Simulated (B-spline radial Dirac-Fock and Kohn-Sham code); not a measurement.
## Ru⁶⁺: photoemission with 2220 eV photons

System: Ru⁶⁺, configuration [Kr] 4d2.

The run's input, task.json:

```json
{"items": [{
  "Z": 44,
  "q": 6,
  "cfg": [[1, 0, 2], [2, 0, 2], [2, 1, 6], [3, 0, 2], [3, 1, 6], [3, 2, 10], [4, 0, 2], [4, 1, 6], [4, 2, 2]],
  "A": 102,
  "rrms": 4.4809,
  "do": ["binding", "quiet", "photo"],
  "hv": [31.1, 115.0, 198.0, 486.0, 595.0, 1340.0, 1760.0, 2020.0, 2220.0, 3520.0, 5920.0, 9270.0, 10400.0, 10600.0, 15300.0, 16500.0, 33500.0, 43100.0, 46700.0, 57600.0, 62300.0, 74300.0, 78800.0, 82000.0]
}]}
```

Run with: `python xray_run.py task.json out`

Model: Dirac-Hartree-Slater photoionisation with all multipoles and Dirac-Fock thresholds. Program: an atomic code on a B-spline grid. The asymmetry parameter β is from the dipole term alone. Kinetic energies are from the vacuum level. Open shells are spread statistically over j, without multiplet splitting.

The last column is dσ/dΩ = σ/(4π) · [1 − (β/2) P₂(cos θ)] at θ = 90° from the beam of unpolarised light.

```csv
subshell,electrons,binding (eV),kinetic (eV),σ (kb),β,dσ/dΩ (kb/sr)
M1 (3s),2,694.8,1525.2,18.4,1.99,2.19
M2 (3p1/2),2,592.6,1627.4,21.8,1.60,2.43
M3 (3p3/2),4,570.1,1649.9,?,?,?
M4 (3d3/2),4,389.9,1830.1,20.0,1.17,2.05
M5 (3d5/2),6,385.7,1834.3,28.7,1.14,2.94
N1 (4s),2,178.6,2041.4,3.74,2.00,0.446
N2 (4p1/2),2,143.5,2076.5,3.73,1.62,0.417
N3 (4p3/2),4,139.7,2080.3,7.13,1.65,0.801
N4 (4d3/2),0.8,91.99,2128.0,0.516,1.17,0.0531
N5 (4d5/2),1.2,91.49,2128.5,0.744,1.13,0.0760
```

Task: What are σ and β for M3 (3p3/2)?

Result: σ = 41.8 kb, the largest of all subshells and 29 % of the total, and β = 1.63, which gives dσ/dΩ = 4.68 kb/sr.

Run: 2.8 s of CPU time on 1 thread of Intel(R) Xeon(R) 6975P-C (shared host), peak memory 0.34 GiB.

Values without a named source are computed, but for edge energies of neutral atoms, which are taken from tables.
